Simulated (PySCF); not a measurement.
From one molecule to another.

First species: Cu(IMe)I, C5H8CuIN2 (singlet state).
Bonds: Cu1–C2, Cu1–I17, C2–N3, C2–N7, N3–C4, N3–C5, C5–C6, C6–N7, N7–C8. Hydrogens: H9, H10, H11 on C4; H12 on C5; H13 on C6; H14, H15, H16 on C8.

Second species: C3H6F3NSi.
Bonds: C1–C2 (double), C2–Si3, Si3–N4, C2–C5, C5–F6, C5–F7, C5–F8. Hydrogens: H9, H10 on C1; H11, H12 on Si3; H13, H14 on N4.

Levels: wB97X-D/def2-SVPD for HOMO energy, LUMO energy, HOMO–LUMO gap and static isotropic polarisability; TDDFT wB97X-D/def2-SVPD for lowest singlet excitation; TDA wB97X-D/def2-SVPD for lowest triplet excitation (Tamm–Dancoff). Geometries: PBE0-D3(BJ)/def2-SVP. Each species is one conformer at its optimised geometry, gas phase (atoms past krypton carry core potentials, spin–orbit coupling is left out); the electronic structure was computed with PySCF and density fitting.

Dipoles, sizes and rotational constants follow the conformer. The torsions of the flexible species, by atom-mapped SMILES:
- `[CH2:1]=[C:2]([SiH2:3][NH2:4])[C:5]([F:6])([F:7])[F:8]`: C1–C2–Si3–N4 21°, C1–C2–C5–F6 -112°, H–N4–Si3–C2 71°, H–N4–Si3–C2 -147°

(1) Which has the higher HOMO energy?

(2) Which has the higher static isotropic polarisability?

(3) Which of the two has the higher HOMO–LUMO gap, and by how much?

(4) Which has the higher T1 energy?

(5) Which of the two has the higher S1 energy, and by how much?

(6) Which of the two has the higher LUMO energy, and by how much?

Answers

(1) The first: -7.54 eV against -9.73 eV, a difference of 2.19 eV.

(2) The first: 137.5 au against 72.5 au, a difference of 65.0 au.

(3) The second: 10.46 eV against 8.51 eV, a difference of 1.95 eV.

(4) The first: 4.44 eV against 4.32 eV, a difference of 0.12 eV.

(5) The second: 6.11 eV against 4.77 eV, a difference of 1.34 eV.

(6) The first: 0.97 eV against 0.73 eV, a difference of 0.24 eV.

On the first: The principal polarisabilities are 99.0, 138.1 and 175.5 au; their mean is the isotropic value. No computed singlet falls in the visible range (750 to 380 nm, 1.65 to 3.26 eV); S1 lies 1.51 eV above its blue end. Atoms past krypton carry effective core potentials; spin–orbit coupling is left out.

On the second: The polarisability is 10.75 Å³ as a volume (1 au = 0.148185 Å³), or 1.01 au for each of the 72 electrons. The vertical singlet–triplet gap S1 − T1 is 1.79 eV (TDDFT singlet less Tamm–Dancoff triplet; S1: HOMO→LUMO, weight 0.90; T1: HOMO−1→LUMO, weight 0.80).

Time and hardware: of two timed runs behind this (TDDFT wB97X-D/def2-SVPD; inputs of 14 to 17 atoms), the shorter took 3.2 min of wall time and the longer 4.9 min, on one thread of Arm Neoverse N1 or Arm Neoverse V2. The hosts were shared with other jobs, which can slow a run.
